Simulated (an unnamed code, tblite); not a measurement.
Removing and adding an electron: Ag(CO)F (AgCOF). The state is a singlet with charge 0. Geometry: PBE-D4/def2-TZVP. The unnamed code, gas phase; energy differences of separate SCF runs; the oxidised species was run as a doublet alone; the reduced species was run as a doublet alone.

```xyz
4

Ag   -0.1235    0.7484   -0.0484
C     0.1696   -1.1432    0.0771
O     0.3585   -2.2656    0.1492
F    -0.4046    2.6604   -0.1779
```

In the def2 sets Ag takes a core potential; there is no spin–orbit coupling. The xTB rows come from tblite. Correlated methods freeze 3 core orbitals; core or outer-core shells of Ag are correlated, in sets that lack core-valence functions. In CCSD on the charge 1 doublet the largest single amplitude is 0.15, so its Hartree–Fock determinant may place the open shell otherwise than the density functionals do.

```json
{"level": "GFN1-xTB", "−HOMO (eV)": "11.11", "vertical IE (eV)": "15.16", "−LUMO (eV)": "9.19", "vertical EA (eV)": "5.20", "HOMO–LUMO gap (eV)": "1.92", "IE − EA (eV)": "9.96", "remarks": "–"}
{"level": "GFN2-xTB", "−HOMO (eV)": "11.17", "vertical IE (eV)": "14.99", "−LUMO (eV)": "9.26", "vertical EA (eV)": "5.21", "HOMO–LUMO gap (eV)": "1.91", "IE − EA (eV)": "9.78", "remarks": "–"}
{"level": "HF/def2-TZVPP", "−HOMO (eV)": "–", "vertical IE (eV)": "9.16", "−LUMO (eV)": "–", "vertical EA (eV)": "–", "HOMO–LUMO gap (eV)": "–", "IE − EA (eV)": "–", "remarks": "test for broken spin undecided (singlet)"}
{"level": "PBE-D4/def2-TZVP", "−HOMO (eV)": "7.09", "vertical IE (eV)": "10.78", "−LUMO (eV)": "3.51", "vertical EA (eV)": "–", "HOMO–LUMO gap (eV)": "3.58", "IE − EA (eV)": "–", "remarks": "–"}
{"level": "PBE-D4/def2-TZVPD", "−HOMO (eV)": "7.17", "vertical IE (eV)": "–", "−LUMO (eV)": "3.55", "vertical EA (eV)": "0.39", "HOMO–LUMO gap (eV)": "3.62", "IE − EA (eV)": "–", "remarks": "HOMO above zero (-1 doublet)"}
{"level": "r2SCAN-D4/def2-TZVP", "−HOMO (eV)": "7.36", "vertical IE (eV)": "10.78", "−LUMO (eV)": "3.37", "vertical EA (eV)": "–", "HOMO–LUMO gap (eV)": "3.99", "IE − EA (eV)": "–", "remarks": "–"}
{"level": "r2SCAN-D4/def2-TZVPD", "−HOMO (eV)": "7.43", "vertical IE (eV)": "–", "−LUMO (eV)": "3.39", "vertical EA (eV)": "0.43", "HOMO–LUMO gap (eV)": "4.04", "IE − EA (eV)": "–", "remarks": "HOMO above zero (-1 doublet)"}
{"level": "PBE0-D4/def2-TZVP", "−HOMO (eV)": "8.48", "vertical IE (eV)": "10.77", "−LUMO (eV)": "2.59", "vertical EA (eV)": "–", "HOMO–LUMO gap (eV)": "5.89", "IE − EA (eV)": "–", "remarks": "–"}
{"level": "PBE0-D4/def2-TZVPD", "−HOMO (eV)": "8.53", "vertical IE (eV)": "–", "−LUMO (eV)": "2.62", "vertical EA (eV)": "0.45", "HOMO–LUMO gap (eV)": "5.90", "IE − EA (eV)": "–", "remarks": "HOMO above zero (-1 doublet)"}
{"level": "MP2/def2-TZVPP", "−HOMO (eV)": "–", "vertical IE (eV)": "11.59", "−LUMO (eV)": "–", "vertical EA (eV)": "–", "HOMO–LUMO gap (eV)": "–", "IE − EA (eV)": "–", "remarks": "test for broken spin undecided (singlet)"}
{"level": "CCSD/def2-TZVPP", "−HOMO (eV)": "–", "vertical IE (eV)": "10.96", "−LUMO (eV)": "–", "vertical EA (eV)": "–", "HOMO–LUMO gap (eV)": "–", "IE − EA (eV)": "–", "remarks": "test for broken spin undecided (singlet)"}
{"level": "CCSD(T)/def2-TZVPP", "−HOMO (eV)": "–", "vertical IE (eV)": "11.12", "−LUMO (eV)": "–", "vertical EA (eV)": "–", "HOMO–LUMO gap (eV)": "–", "IE − EA (eV)": "–", "remarks": "test for broken spin undecided (singlet)"}
```

   A HOMO above zero means that the electron is unbound at that level or that self-interaction error raises the level; the energy of removing that electron tells which. Raw xTB energy differences between charge states are shifted by several eV; the methods need an empirical correction for them.

Timing (inputs of 4 atoms): wall time on Arm Neoverse V1. For example: PBE0-D4/def2-TZVP single point in the unnamed code (2 runs), 1.1 to 5 s each on 4 threads; r2SCAN-D4/def2-TZVP single point in the unnamed code (2 runs), 1.9 to 10 s each on 4 threads; PBE-D4/def2-TZVPD single point in the unnamed code (2 runs), 1.3 to 24 s each on 4 threads; PBE0-D4/def2-TZVPD single point in the unnamed code (2 runs), 1.6 to 47 s each on 4 threads; CCSD(T)/def2-TZVPP single point in the unnamed code (2 runs), 41 s to 3.7 min each on 4 threads. Each time covers all that its run computed. The hosts were shared, so the times are rough. The unnamed code was a development build.
